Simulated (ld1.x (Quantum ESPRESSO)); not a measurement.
Ta: ultrasoft pseudisation with PBE, scalar-relativistic reference atom.

Input for ld1.x (Quantum ESPRESSO) 7.5:

```
&input
   title='Ta', zed=73., rel=1, dft='PBE', iswitch=3,
   config='[Xe] 4f14 5d3 6s1 6p0',
   nld=4, rlderiv=2.50, eminld=-8.0, emaxld=5.0, deld=0.04
 /
 &inputp
   pseudotype=3, tm=.true., lloc=-2, rcloc=0.70,
   nlcc=.false.,
   file_pseudopw='Ta.UPF', file_wfcaegen='ae.wfc', file_wfcncgen='nc.wfc', file_beta='beta', file_chi='chi', file_wfcusgen='us.wfc'
 /
8
5S  1  0   2.00   0.00  1.40  1.65  0.0
6S  2  0   1.00   0.00  1.40  1.65  0.0
5P  2  1   6.00   0.00  1.70  2.30  0.0
6P  3  1   0.00   0.00  1.70  2.30  0.0
5D  3  2   3.00   0.00  1.90  2.25  0.0
5D  3  2   0.00   0.65  1.90  2.25  0.0
4F  4  3  14.00   0.00  0.60  0.80  0.0
4F  4  3   0.00   1.55  0.60  0.80  0.0
 &test
   configts(1)='4f14 5s2 5p6 5d3 6s1 6p0'
 /
```

Command:

```bash
ld1.x < Ta.in > Ta.out
```

Output (shortened: banner, matrices, multipoles, cross overlaps and the repeated all-electron block are left out):

```
Program LD1 v.7.5
     --------------------------- All-electron run ----------------------------

     Ta
     scalar relativistic calculation

     atomic number is 73.00
     dft =PBE   lsd =0 sic =0 latt =0  beta=0.20 tr2=1.0E-14
     Exchange-correlation= PBE
                           (   1   4   3   4   0   0   0)
     mesh =1273 r(mesh) = 100.43799 a.u. xmin = -7.00 dx = 0.01250
     1 Ry =  13.60569312 eV, c = 137.03599908

     n l     nl                  e(Ry)          e(Ha)          e(eV)
     1 0     1S 1( 2.00)     -4952.2937     -2476.1468    -67379.3878
     2 0     2S 1( 2.00)      -851.2847      -425.6424    -11582.3185
     2 1     2P 1( 6.00)      -746.0064      -373.0032    -10149.9341
     3 0     3S 1( 2.00)      -195.4238       -97.7119     -2658.8758
     3 1     3P 1( 6.00)      -164.1162       -82.0581     -2232.9141
     4 0     4S 1( 2.00)       -40.2658       -20.1329      -547.8445
     4 1     4P 1( 6.00)       -29.9979       -14.9989      -408.1416
     3 2     3D 1(10.00)      -127.6105       -63.8052     -1736.2291
     5 0     5S 1( 2.00)        -5.8950        -2.9475       -80.2054
     5 1     5P 1( 6.00)        -3.4266        -1.7133       -46.6216
     4 2     4D 1(10.00)       -16.8605        -8.4303      -229.3988
     4 3     4F 1(14.00)        -2.3451        -1.1725       -31.9067
     5 2     5D 1( 3.00)        -0.7707        -0.3854       -10.4860
     6 0     6S 1( 1.00)        -0.8540        -0.4270       -11.6196
     6 1     6P 1( 0.00)        -0.4860        -0.2430        -6.6128

     final scf error:  6.5E-15 reached in  23 iterations

     Etot =  -31208.505287 Ry,  -15604.252643 Ha, -424613.345757 eV

     Ekin =   34295.619476 Ry,   17147.809738 Ha,  466615.674054 eV
     Encl =  -77044.637138 Ry,  -38522.318569 Ha,-1048245.689675 eV
     Eh   =   12170.344762 Ry,    6085.172381 Ha,  165585.976030 eV
     Exc  =    -629.832386 Ry,    -314.916193 Ha,   -8569.306166 eV

     normalization and overlap integrals

     s(1S/1S) =  1.000000  <r> =   0.0187  <r2> =    0.0005  r(max) =   0.0116
     s(2S/2S) =  1.000000  <r> =   0.0789  <r2> =    0.0074  r(max) =   0.0670
     s(2P/2P) =  1.000000  <r> =   0.0706  <r2> =    0.0061  r(max) =   0.0549
     s(3S/3S) =  1.000000  <r> =   0.2048  <r2> =    0.0479  r(max) =   0.1891
     s(3P/3P) =  1.000000  <r> =   0.2049  <r2> =    0.0487  r(max) =   0.1868
     s(4S/4S) =  1.000000  <r> =   0.4587  <r2> =    0.2376  r(max) =   0.4315
     s(4P/4P) =  1.000000  <r> =   0.4877  <r2> =    0.2706  r(max) =   0.4480
     s(3D/3D) =  1.000000  <r> =   0.1856  <r2> =    0.0404  r(max) =   0.1529
     s(5S/5S) =  1.000000  <r> =   1.1004  <r2> =    1.3617  r(max) =   0.9847
     s(5P/5P) =  1.000000  <r> =   1.2936  <r2> =    1.9006  r(max) =   1.1298
     s(4D/4D) =  1.000000  <r> =   0.5231  <r2> =    0.3173  r(max) =   0.4593
     s(4F/4F) =  1.000000  <r> =   0.6394  <r2> =    0.5209  r(max) =   0.4424
     s(5D/5D) =  1.000000  <r> =   2.1036  <r2> =    5.3109  r(max) =   1.5637
     s(6S/6S) =  1.000000  <r> =   3.0719  <r2> =   10.6446  r(max) =   2.6766
     s(6P/6P) =  1.000000  <r> =   4.0570  <r2> =   18.6351  r(max) =   3.4800

     ------------------------ End of All-electron run ------------------------

     --------------------- Generating US pseudopotential ---------------------

      Generating local potential from pseudized AE potential:
      Matching radius rcloc =   0.7000
      Enforcing V''(0)=0 (lloc=-2)

      Local pseudo, rcloc= 0.694 Estimated cut-off energy=    65.15 Ry

      Wfc   5S  rcut= 1.397  Using Troullier-Martins method
      Wfc-us  5S rcutus= 1.665  Estimated cut-off energy=    19.62 Ry

      Wfc   6S  rcut= 1.397  Using Troullier-Martins method
      Wfc-us  6S rcutus= 1.665  Estimated cut-off energy=    38.92 Ry

      Wfc   5P  rcut= 1.707  Using Troullier-Martins method
      Wfc-us  5P rcutus= 2.304  Estimated cut-off energy=    16.45 Ry

      Wfc   6P  rcut= 1.707  Using Troullier-Martins method
      Wfc-us  6P rcutus= 2.304  Estimated cut-off energy=    30.92 Ry

      Wfc   5D  rcut= 1.886  Using Troullier-Martins method
      Wfc-us  5D rcutus= 2.247  Estimated cut-off energy=    22.74 Ry

      Wfc   5D  rcut= 1.886  Using Troullier-Martins method
      Wfc-us  5D rcutus= 2.247  Estimated cut-off energy=    33.66 Ry

      Wfc   4F  rcut= 0.597  Using Troullier-Martins method
      Wfc-us  4F rcutus= 0.806  Estimated cut-off energy=   242.72 Ry

      Wfc   4F  rcut= 0.597  Using Troullier-Martins method
      Wfc-us  4F rcutus= 0.806  Estimated cut-off energy=   285.93 Ry

     ------------------- End of pseudopotential generation -------------------

     Computing logarithmic derivative in   2.49880
     Computing logarithmic derivative in   2.49880
     Computing the partial wave expansion
     R is outside the sphere for l=    0 j= 0.00
     R is outside the sphere for l=    0 j= 0.00
     R is outside the sphere for l=    1 j= 0.00
     R is outside the sphere for l=    1 j= 0.00
     R is outside the sphere for l=    2 j= 0.00
     R is outside the sphere for l=    2 j= 0.00
     R is outside the sphere for l=    3 j= 0.00
     R is outside the sphere for l=    3 j= 0.00

     ---------------------- Testing the pseudopotential ----------------------

     Ta
     scalar relativistic calculation

     atomic number is 73.00   valence charge is 27.00
     dft =PBE   lsd =0 sic =0 latt =0  beta=0.20 tr2=1.0E-14
     mesh =1273 r(mesh) = 100.43799 xmin = -7.00 dx = 0.01250

     n l     nl             e AE (Ry)        e PS (Ry)    De AE-PS (Ry)
     4 3     4F   1(14.00)       -2.34510       -2.41766        0.07256  !
     1 0     5S   1( 2.00)       -5.89499       -5.93910        0.04412  !
     2 1     5P   1( 6.00)       -3.42663       -3.46730        0.04068  !
     3 2     5D   1( 3.00)       -0.77071       -0.80156        0.03085  !
     2 0     6S   1( 1.00)       -0.85403       -0.77027       -0.08376  !
     3 1     6P   1( 0.00)       -0.48603       -0.41236       -0.07368  !

     eps = 7.6E-15  iter = 46

     Etot =  -31208.505287 Ry,  -15604.252643 Ha, -424613.345757 eV
     Etotps =  -671.868755 Ry,    -335.934377 Ha,   -9141.240094 eV

     Ekin =     354.137748 Ry,     177.068874 Ha,    4818.289524 eV
     Encl =   -1827.112974 Ry,    -913.556487 Ha,  -24859.138421 eV
     Ehrt =     618.665088 Ry,     309.332544 Ha,    8417.367333 eV
     Ecxc =     -53.882533 Ry,     -26.941266 Ha,    -733.109204 eV
     Epseu=     236.323916 Ry,     118.161958 Ha,    3215.350674 eV

     ---------------------- End of pseudopotential test ----------------------
```

A Bessel basis up to 400 Ry misses an occupied level by 0.07 Ry, so cutoffs and ghosts were not judged. Its overlap operator is not positive definite in a basis up to 400 Ry (lowest eigenvalue s -0.13, p -1.04), so the file is unfit for use: the generalised eigenproblem breaks down once the basis is large enough, and its test numbers describe a broken file. The potential misses its own reference levels by up to 1.1 eV, so it is not fit for use.

Generation and configuration tests took about 3.1 s on one core of a shared server CPU.

Transferability test of the new file with ld1.x, input:

```
&input
   title='Ta', zed=73., rel=1, dft='PBE', iswitch=2,
   config='[Xe] 4f14 5d3 6s1 6p0'
 /
 &test
   file_pseudo='Ta.UPF', nconf=8,
   configts(1)='4f14 5s2 5p6 5d3 6s1 6p0',
   configts(2)='4f14 5s2 5p6 5d3 6s2 6p0',
   configts(3)='4f14 5s2 5p6 5d3 6s0 6p0',
   configts(4)='4f14 5s2 5p6 5d2 6s0 6p0',
   configts(5)='4f13 5s2 5p6 5d4 6s2 6p0',
   configts(6)='4f14 5s2 5p6 5d3 6s0 6p2',
   configts(7)='4f14 5s2 5p6 5d2 6s2 6p1',
   configts(8)='4f14 5s2 5p5 5d3 6s2 6p0'
 /
```

```bash
ld1.x < Ta.test.in > Ta.test.out
```

Pseudopotential blocks of its output, shortened (energy terms left out; the distinct warnings before each block abridged to one line each):

```
     ---------------------- Testing the pseudopotential ----------------------

     n l     nl             e AE (Ry)        e PS (Ry)    De AE-PS (Ry)
     4 3     4F   1(14.00)       -2.34510       -2.41766        0.07256  !
     1 0     5S   1( 2.00)       -5.89499       -5.93910        0.04412  !
     2 1     5P   1( 6.00)       -3.42663       -3.46730        0.04068  !
     3 2     5D   1( 3.00)       -0.77071       -0.80156        0.03085  !
     2 0     6S   1( 1.00)       -0.85403       -0.77027       -0.08376  !
     3 1     6P   1( 0.00)       -0.48603       -0.41236       -0.07368  !

     eps = 7.6E-15  iter = 46

     Etot =  -31208.505287 Ry,  -15604.252643 Ha, -424613.345757 eV
     Etotps =  -671.868755 Ry,    -335.934377 Ha,   -9141.240094 eV

     ---------------------- End of pseudopotential test ----------------------

          ---------------------- Testing the pseudopotential ----------------------

     n l     nl             e AE (Ry)        e PS (Ry)    De AE-PS (Ry)
     4 3     4F   1(14.00)       -1.81574       -1.98002        0.16428  !
     1 0     5S   1( 2.00)       -5.36556       -5.47001        0.10445  !
     2 1     5P   1( 6.00)       -2.89574       -2.98904        0.09330  !
     3 2     5D   1( 3.00)       -0.26390       -0.32012        0.05622  !
     2 0     6S   1( 2.00)       -0.40000       -0.35110       -0.04890  !
     3 1     6P   1( 0.00)       -0.10225       -0.07437       -0.02788  !

     eps = 3.4E-15  iter = 41

     Etot =  -31209.127623 Ry,  -15604.563811 Ha, -424621.813070 eV
     Etotps =  -672.413919 Ry,    -336.206959 Ha,   -9148.657429 eV
     dEtot_ae =      -0.622336 Ry
     dEtot_ps =      -0.545164 Ry,   Delta E=      -0.077172 Ry

     ---------------------- End of pseudopotential test ----------------------

          Warning: convergence not achieved
     ---------------------- Testing the pseudopotential ----------------------

     n l     nl             e AE (Ry)        e PS (Ry)    De AE-PS (Ry)
     4 3     4F   1(14.00)       -2.95963       -2.98634        0.02671  !
     1 0     5S   1( 2.00)       -6.50856       -6.50919        0.00063
     2 1     5P   1( 6.00)       -4.03906       -4.03816       -0.00090
     3 2     5D   1( 3.00)       -1.34589       -1.34529       -0.00060
     2 0     6S   1( 0.00)       -1.35483       -1.22849       -0.12633  !
     3 1     6P   1( 0.00)       -0.92183       -0.78608       -0.13575  !

     eps = 5.6E+02  iter =201

     Etot =  -31207.404855 Ry,  -15603.702428 Ha, -424598.373628 eV
     Etotps =  -670.873029 Ry,    -335.436514 Ha,   -9127.692551 eV
     dEtot_ae =       1.100431 Ry
     dEtot_ps =       0.995726 Ry,   Delta E=       0.104705 Ry

     ---------------------- End of pseudopotential test ----------------------

          ---------------------- Testing the pseudopotential ----------------------

     n l     nl             e AE (Ry)        e PS (Ry)    De AE-PS (Ry)
     4 3     4F   1(14.00)       -3.88548       -3.91775        0.03226  !
     1 0     5S   1( 2.00)       -7.42588       -7.43584        0.00996  !
     2 1     5P   1( 6.00)       -4.93499       -4.94201        0.00703  !
     3 2     5D   1( 2.00)       -2.14090       -2.14536        0.00446
     2 0     6S   1( 0.00)       -1.99759       -1.83412       -0.16347  !
     3 1     6P   1( 0.00)       -1.47763       -1.25808       -0.21955  !

     eps = 7.4E-15  iter = 44

     Etot =  -31205.670024 Ry,  -15602.835012 Ha, -424574.770038 eV
     Etotps =  -669.136144 Ry,    -334.568072 Ha,   -9104.061031 eV
     dEtot_ae =       2.835263 Ry
     dEtot_ps =       2.732611 Ry,   Delta E=       0.102652 Ry

     ---------------------- End of pseudopotential test ----------------------

          Warning: n=2, l=1 expected 0 nodes, found 1
     ---------------------- Testing the pseudopotential ----------------------

     n l     nl             e AE (Ry)        e PS (Ry)    De AE-PS (Ry)
     4 3     4F   1(13.00)       -2.43264       -2.71574        0.28310  !
     1 0     5S   1( 2.00)       -5.65902       -5.79357        0.13455  !
     2 1     5P   1( 6.00)       -3.11484       -3.24257        0.12772  !
     3 2     5D   1( 4.00)       -0.33823       -0.40898        0.07076  !
     2 0     6S   1( 2.00)       -0.41142       -0.35510       -0.05632  !
     3 1     6P   1( 0.00)       -0.09991       -0.06790       -0.03200  !

     eps = 8.1E-15  iter = 32

     Etot =  -31207.303472 Ry,  -15603.651736 Ha, -424596.994238 eV
     Etotps =  -670.432984 Ry,    -335.216492 Ha,   -9121.705442 eV
     dEtot_ae =       1.201814 Ry
     dEtot_ps =       1.435770 Ry,   Delta E=      -0.233956 Ry

     ---------------------- End of pseudopotential test ----------------------
```

The test run then stopped with an error in chargeps: “negative rho”.
